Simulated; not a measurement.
The geometry has D6h symmetry (within 0.05 Å) and had no frequency check at the DFT level, so a distortion to lower symmetry isn't ruled out.

Species: circumcoronene (charge 0, multiplicity 1).

Computed with PBE-D3(BJ)/def2-SVP. No frequencies were computed at this level.

Input:
```yaml
crystal:
  periodic: [false, false, false]
  atoms:
    - { symbol: C, position_ang: [-6.113986, -0.677253, -0.000472] }
    - { symbol: C, position_ang: [-6.113983, 0.677144, -0.000919] }
    - { symbol: C, position_ang: [-4.898061, 1.42257, -0.001539] }
    - { symbol: C, position_ang: [-4.876866, 2.81563, -0.001196] }
    - { symbol: C, position_ang: [-3.681046, 3.530509, -0.000723] }
    - { symbol: C, position_ang: [-3.643476, 4.956243, 0.000632] }
    - { symbol: C, position_ang: [-2.470547, 5.633437, 0.002234] }
    - { symbol: C, position_ang: [-1.217031, 4.953135, 0.002171] }
    - { symbol: C, position_ang: [-0.000032, 5.631341, 0.004106] }
    - { symbol: C, position_ang: [1.216992, 4.953163, 0.003521] }
    - { symbol: C, position_ang: [2.470495, 5.633473, 0.005211] }
    - { symbol: C, position_ang: [3.643439, 4.956288, 0.00435] }
    - { symbol: C, position_ang: [3.681002, 3.530563, 0.002168] }
    - { symbol: C, position_ang: [4.876831, 2.815682, 0.001878] }
    - { symbol: C, position_ang: [4.898042, 1.422639, 0.000812] }
    - { symbol: C, position_ang: [6.113972, 0.677233, 0.001467] }
    - { symbol: C, position_ang: [6.113968, -0.67715, 0.001327] }
    - { symbol: C, position_ang: [4.898053, -1.422572, 0.000141] }
    - { symbol: C, position_ang: [4.876872, -2.815612, 0.000114] }
    - { symbol: C, position_ang: [3.681062, -3.530514, -0.001178] }
    - { symbol: C, position_ang: [3.643482, -4.956228, -0.001369] }
    - { symbol: C, position_ang: [2.470556, -5.633444, -0.002392] }
    - { symbol: C, position_ang: [1.217043, -4.95313, -0.00289] }
    - { symbol: C, position_ang: [0.000031, -5.631316, -0.002559] }
    - { symbol: C, position_ang: [-1.216979, -4.953152, -0.00194] }
    - { symbol: C, position_ang: [-2.470483, -5.63348, -0.0002] }
    - { symbol: C, position_ang: [-3.643416, -4.956291, 0.000698] }
    - { symbol: C, position_ang: [-3.681011, -3.530553, -0.000495] }
    - { symbol: C, position_ang: [-4.876829, -2.815692, -0.000011] }
    - { symbol: C, position_ang: [-4.89803, -1.422626, -0.000891] }
    - { symbol: C, position_ang: [-3.671581, -0.707833, -0.001984] }
    - { symbol: C, position_ang: [-3.671599, 0.707784, -0.002066] }
    - { symbol: C, position_ang: [-2.450152, 1.414571, -0.002115] }
    - { symbol: C, position_ang: [-2.448775, 2.825771, -0.00109] }
    - { symbol: C, position_ang: [-1.222821, 3.533607, 0.000094] }
    - { symbol: C, position_ang: [-0.000018, 2.829193, -0.000335] }
    - { symbol: C, position_ang: [1.2228, 3.533613, 0.001164] }
    - { symbol: C, position_ang: [2.448754, 2.825802, 0.000704] }
    - { symbol: C, position_ang: [2.450123, 1.414602, -0.000816] }
    - { symbol: C, position_ang: [3.671571, 0.707843, -0.00048] }
    - { symbol: C, position_ang: [3.671594, -0.707779, -0.000979] }
    - { symbol: C, position_ang: [2.450146, -1.414568, -0.002124] }
    - { symbol: C, position_ang: [2.448792, -2.825777, -0.002248] }
    - { symbol: C, position_ang: [1.222837, -3.53359, -0.002918] }
    - { symbol: C, position_ang: [0.000027, -2.829185, -0.003096] }
    - { symbol: C, position_ang: [-1.222793, -3.533594, -0.002509] }
    - { symbol: C, position_ang: [-2.448759, -2.825803, -0.001997] }
    - { symbol: C, position_ang: [-2.450122, -1.414602, -0.002516] }
    - { symbol: C, position_ang: [-1.221619, -0.705317, -0.003028] }
    - { symbol: C, position_ang: [-1.221633, 0.705294, -0.002547] }
    - { symbol: C, position_ang: [-0.000009, 1.41061, -0.001884] }
    - { symbol: C, position_ang: [1.221596, 0.705317, -0.001997] }
    - { symbol: C, position_ang: [1.221623, -0.7053, -0.002713] }
    - { symbol: C, position_ang: [0.000015, -1.410599, -0.003179] }
    - { symbol: H, position_ang: [-7.045296, -1.226183, 0.000275] }
    - { symbol: H, position_ang: [-7.045298, 1.226102, -0.000565] }
    - { symbol: H, position_ang: [-5.813578, 3.356373, -0.00091] }
    - { symbol: H, position_ang: [-4.584554, 5.488288, 0.000672] }
    - { symbol: H, position_ang: [-2.460798, 6.714471, 0.003643] }
    - { symbol: H, position_ang: [-0.000026, 6.712929, 0.006094] }
    - { symbol: H, position_ang: [2.460772, 6.714505, 0.007208] }
    - { symbol: H, position_ang: [4.584483, 5.488373, 0.005535] }
    - { symbol: H, position_ang: [5.813507, 3.356505, 0.002829] }
    - { symbol: H, position_ang: [7.045283, 1.226198, 0.002311] }
    - { symbol: H, position_ang: [7.045285, -1.226109, 0.002133] }
    - { symbol: H, position_ang: [5.813562, -3.356417, 0.001238] }
    - { symbol: H, position_ang: [4.584538, -5.488318, -0.000742] }
    - { symbol: H, position_ang: [2.460833, -6.714475, -0.002639] }
    - { symbol: H, position_ang: [0.000066, -6.712908, -0.002442] }
    - { symbol: H, position_ang: [-2.460714, -6.7145, 0.000592] }
    - { symbol: H, position_ang: [-4.584493, -5.488358, 0.002376] }
    - { symbol: H, position_ang: [-5.813536, -3.356473, 0.001196] }
basis:
  gaussian: { orbitals: def2-svp }
hamiltonian:
  xc: pbe
  dispersion: d3bj
relax:
  max_steps: 150
  f_tol: 0.02
scf:
  lower_state_search: "off"
```

Output:

```
Functional definition: PBE
these checks for a lower state are left out or cut short: stability, starts, cluster_reference, orbital_swaps, neighbouring_geometries, increment
9576 factors; their error is unknown
mean field evaluation 1: about -56142.8666 eV, gradient 1.3e2 eV
mean field evaluation 2: about -56143.9420 eV, gradient 1.3e2 eV
mean field evaluation 4: about -56189.6153 eV, gradient 2.1e1 eV
mean field evaluation 8: about -56191.0166 eV, gradient 7.0e-1 eV
mean field evaluation 16: about -56190.2763 eV, gradient 2.5e-2 eV
mean field -56190.27629252 eV, -2064.9545666129 hartree, gradient 3.8e-6 eV, S^2 0.000000; 0 other end points of the search recorded, 0 dependent functions left out
reference -56190.27636944 eV, -2064.9545694395 hartree; 171, 171 occupied and 675, 675 virtual orbitals, 9576 factors
relax step   1: F+E_penalty+E_count = -56194.38045349 eV  Δ(F+E_penalty+E_count) = +0.000e0 eV  max|allowed force component| = 7.190e-1 eV/Å  Δτ_max = 0.0000 Å  (26 SCF iters, accepted)
these checks for a lower state are left out or cut short: stability, starts, cluster_reference, orbital_swaps, neighbouring_geometries, increment
9576 factors; their error is unknown
mean field evaluation 32: about -56191.5532 eV, gradient 6.4e0 eV
mean field -56190.87278235 eV, -2064.9764872100 hartree, gradient 4.9e-6 eV, S^2 0.000000; 0 other end points of the search recorded, 0 dependent functions left out
reference -56190.87286040 eV, -2064.9764900782 hartree; 171, 171 occupied and 675, 675 virtual orbitals, 9576 factors
relax step   2: F+E_penalty+E_count = -56194.95459686 eV  Δ(F+E_penalty+E_count) = -5.741e-1 eV  max|allowed force component| = 1.904e-1 eV/Å  Δτ_max = 0.0663 Å  (22 SCF iters, accepted)
these checks for a lower state are left out or cut short: stability, starts, cluster_reference, orbital_swaps, neighbouring_geometries, increment
9576 factors; their error is unknown
mean field -56190.93209866 eV, -2064.9786670442 hartree, gradient 4.8e-6 eV, S^2 0.000000; 0 other end points of the search recorded, 0 dependent functions left out
reference -56190.93217718 eV, -2064.9786699295 hartree; 171, 171 occupied and 675, 675 virtual orbitals, 9576 factors
relax step   3: F+E_penalty+E_count = -56195.00279081 eV  Δ(F+E_penalty+E_count) = -4.819e-2 eV  max|allowed force component| = 2.228e-2 eV/Å  Δτ_max = 0.0266 Å  (22 SCF iters, accepted)
these checks for a lower state are left out or cut short: stability, starts, cluster_reference, orbital_swaps, neighbouring_geometries, increment
9576 factors; their error is unknown
mean field -56190.93218155 eV, -2064.9786700900 hartree, gradient 4.8e-6 eV, S^2 0.000000; 0 other end points of the search recorded, 0 dependent functions left out
reference -56190.93226006 eV, -2064.9786729753 hartree; 171, 171 occupied and 675, 675 virtual orbitals, 9576 factors
relax step   4: F+E_penalty+E_count = -56195.00287214 eV  Δ(F+E_penalty+E_count) = -8.133e-5 eV  max|allowed force component| = 2.969e-3 eV/Å  Δτ_max = 0.0009 Å  (23 SCF iters, accepted)
Total energy: -56195.00295066 eV, -2065.1282680955 hartree
Atom 0 at    -6.185408    -0.687640    -0.001121 Å, force     0.000917     0.002895    -0.000083 eV/Å
Atom 1 at    -6.185417     0.687564    -0.000893 Å, force     0.000884    -0.002844     0.000022 eV/Å
Atom 2 at    -4.957842     1.438990    -0.000661 Å, force     0.000289    -0.000402     0.000116 eV/Å
Atom 3 at    -4.933647     2.848387    -0.000193 Å, force    -0.001348     0.000741    -0.000017 eV/Å
Atom 4 at    -3.725173     3.574049     0.000284 Å, force     0.000492    -0.000026     0.000057 eV/Å
Atom 5 at    -3.688213     5.012869     0.001000 Å, force     0.002935     0.000641     0.000024 eV/Å
Atom 6 at    -2.497260     5.700478     0.001709 Å, force    -0.002028    -0.002166     0.000003 eV/Å
Atom 7 at    -1.232709     5.013089     0.001710 Å, force    -0.000193    -0.000440    -0.000101 eV/Å
Atom 8 at    -0.000035     5.696839     0.002578 Å, force     0.000002     0.001498    -0.000062 eV/Å
Atom 9 at     1.232648     5.013104     0.002548 Å, force     0.000188    -0.000450    -0.000074 eV/Å
Atom 10 at     2.497191     5.700510     0.003500 Å, force     0.002027    -0.002165    -0.000055 eV/Å
Atom 11 at     3.688153     5.012915     0.003414 Å, force    -0.002969     0.000628    -0.000080 eV/Å
Atom 12 at     3.725130     3.574096     0.002370 Å, force    -0.000490    -0.000022     0.000073 eV/Å
Atom 13 at     4.933613     2.848449     0.002262 Å, force     0.001357     0.000765    -0.000038 eV/Å
Atom 14 at     4.957826     1.439053     0.001362 Å, force    -0.000281    -0.000397     0.000093 eV/Å
Atom 15 at     6.185411     0.687642     0.001305 Å, force    -0.000886    -0.002838    -0.000009 eV/Å
Atom 16 at     6.185419    -0.687561     0.000563 Å, force    -0.000867     0.002833    -0.000045 eV/Å
Atom 17 at     4.957844    -1.438987    -0.000153 Å, force    -0.000283     0.000397    -0.000081 eV/Å
Atom 18 at     4.933650    -2.848384    -0.000767 Å, force     0.001342    -0.000770    -0.000003 eV/Å
Atom 19 at     3.725176    -3.574046    -0.001286 Å, force    -0.000492     0.000042    -0.000020 eV/Å
Atom 20 at     3.688216    -5.012866    -0.001750 Å, force    -0.002926    -0.000664    -0.000023 eV/Å
Atom 21 at     2.497264    -5.700476    -0.002043 Å, force     0.002000     0.002194    -0.000068 eV/Å
Atom 22 at     1.232711    -5.013086    -0.001925 Å, force     0.000212     0.000449     0.000101 eV/Å
Atom 23 at     0.000037    -5.696836    -0.002000 Å, force     0.000004    -0.001528    -0.000021 eV/Å
Atom 24 at    -1.232646    -5.013102    -0.001787 Å, force    -0.000199     0.000447     0.000108 eV/Å
Atom 25 at    -2.497188    -5.700508    -0.001658 Å, force    -0.002027     0.002198    -0.000120 eV/Å
Atom 26 at    -3.688150    -5.012914    -0.001476 Å, force     0.002960    -0.000634    -0.000118 eV/Å
Atom 27 at    -3.725128    -3.574094    -0.001427 Å, force     0.000497     0.000024    -0.000058 eV/Å
Atom 28 at    -4.933610    -2.848446    -0.001327 Å, force    -0.001371    -0.000768    -0.000029 eV/Å
Atom 29 at    -4.957822    -1.439050    -0.001206 Å, force     0.000262     0.000394    -0.000094 eV/Å
Atom 30 at    -3.714085    -0.715084    -0.001118 Å, force     0.000249    -0.000625     0.000076 eV/Å
Atom 31 at    -3.714095     0.715040    -0.000786 Å, force     0.000264     0.000629    -0.000026 eV/Å
Atom 32 at    -2.477910     1.430595    -0.000440 Å, force    -0.001144     0.000656     0.000066 eV/Å
Atom 33 at    -2.476327     2.858930     0.000179 Å, force    -0.000413    -0.000530     0.000011 eV/Å
Atom 34 at    -1.237800     3.574004     0.000835 Å, force     0.000659     0.000099     0.000091 eV/Å
Atom 35 at    -0.000017     2.861220     0.000747 Å, force     0.000019     0.001273    -0.000001 eV/Å
Atom 36 at     1.237758     3.574020     0.001557 Å, force    -0.000680     0.000102     0.000062 eV/Å
Atom 37 at     2.476294     2.858961     0.001478 Å, force     0.000421    -0.000538    -0.000034 eV/Å
Atom 38 at     2.477895     1.430626     0.000595 Å, force     0.001113     0.000672     0.000074 eV/Å
Atom 39 at     3.714088     0.715087     0.000561 Å, force    -0.000237     0.000621    -0.000039 eV/Å
Atom 40 at     3.714097    -0.715037    -0.000166 Å, force    -0.000250    -0.000625     0.000070 eV/Å
Atom 41 at     2.477913    -1.430592    -0.000771 Å, force     0.001128    -0.000680     0.000039 eV/Å
Atom 42 at     2.476330    -2.858927    -0.001266 Å, force     0.000417     0.000546     0.000040 eV/Å
Atom 43 at     1.237803    -3.574001    -0.001603 Å, force    -0.000663    -0.000107    -0.000025 eV/Å
Atom 44 at     0.000019    -2.861217    -0.001506 Å, force    -0.000000    -0.001260     0.000112 eV/Å
Atom 45 at    -1.237755    -3.574017    -0.001609 Å, force     0.000680    -0.000115    -0.000065 eV/Å
Atom 46 at    -2.476291    -2.858959    -0.001454 Å, force    -0.000417     0.000551     0.000010 eV/Å
Atom 47 at    -2.477892    -1.430623    -0.001252 Å, force    -0.001149    -0.000680     0.000061 eV/Å
Atom 48 at    -1.236421    -0.713853    -0.001046 Å, force    -0.000177    -0.000070     0.000106 eV/Å
Atom 49 at    -1.236430     0.713840    -0.000560 Å, force    -0.000167     0.000081    -0.000011 eV/Å
Atom 50 at    -0.000008     1.427698    -0.000034 Å, force    -0.000014     0.000241     0.000093 eV/Å
Atom 51 at     1.236423     0.713856    -0.000112 Å, force     0.000202     0.000079    -0.000001 eV/Å
Atom 52 at     1.236433    -0.713837    -0.000739 Å, force     0.000183    -0.000077     0.000116 eV/Å
Atom 53 at     0.000011    -1.427694    -0.001148 Å, force    -0.000008    -0.000251    -0.000023 eV/Å
Atom 54 at    -7.136530    -1.242265    -0.001244 Å, force    -0.001118    -0.000239     0.000036 eV/Å
Atom 55 at    -7.136545     1.242179    -0.000809 Å, force    -0.001104     0.000207    -0.000035 eV/Å
Atom 56 at    -5.887739     3.399218    -0.000096 Å, force     0.001059    -0.000611     0.000003 eV/Å
Atom 57 at    -4.644095     5.559243     0.001041 Å, force    -0.000755     0.000847    -0.000015 eV/Å
Atom 58 at    -2.492537     6.801485     0.002316 Å, force    -0.000363     0.001047     0.000010 eV/Å
Atom 59 at    -0.000041     6.798520     0.003320 Å, force    -0.000003    -0.001210    -0.000027 eV/Å
Atom 60 at     2.492453     6.801517     0.004320 Å, force     0.000365     0.001044    -0.000027 eV/Å
Atom 61 at     4.644027     5.559303     0.004173 Å, force     0.000774     0.000844    -0.000052 eV/Å
Atom 62 at     5.887697     3.399293     0.002944 Å, force    -0.001061    -0.000626    -0.000023 eV/Å
Atom 63 at     7.136533     1.242268     0.001912 Å, force     0.001099     0.000219    -0.000043 eV/Å
Atom 64 at     7.136548    -1.242175     0.000544 Å, force     0.001092    -0.000214     0.000024 eV/Å
Atom 65 at     5.887741    -3.399216    -0.000766 Å, force    -0.001057     0.000622     0.000003 eV/Å
Atom 66 at     4.644097    -5.559243    -0.001823 Å, force     0.000758    -0.000830     0.000021 eV/Å
Atom 67 at     2.492540    -6.801483    -0.002347 Å, force     0.000363    -0.001059     0.000015 eV/Å
Atom 68 at     0.000045    -6.798517    -0.002176 Å, force    -0.000003     0.001222     0.000011 eV/Å
Atom 69 at    -2.492450    -6.801515    -0.001684 Å, force    -0.000366    -0.001058    -0.000066 eV/Å
Atom 70 at    -4.644024    -5.559301    -0.001368 Å, force    -0.000771    -0.000846    -0.000025 eV/Å
Atom 71 at    -5.887696    -3.399289    -0.001330 Å, force     0.001072     0.000619    -0.000007 eV/Å
Dipole moment:    -0.000000    -0.000000     0.000394 e Å
Checks for a lower state left out: stability, starts, cluster_reference, orbital_swaps, neighbouring_geometries, increment
```

Cost: very roughly 8 core-minutes.
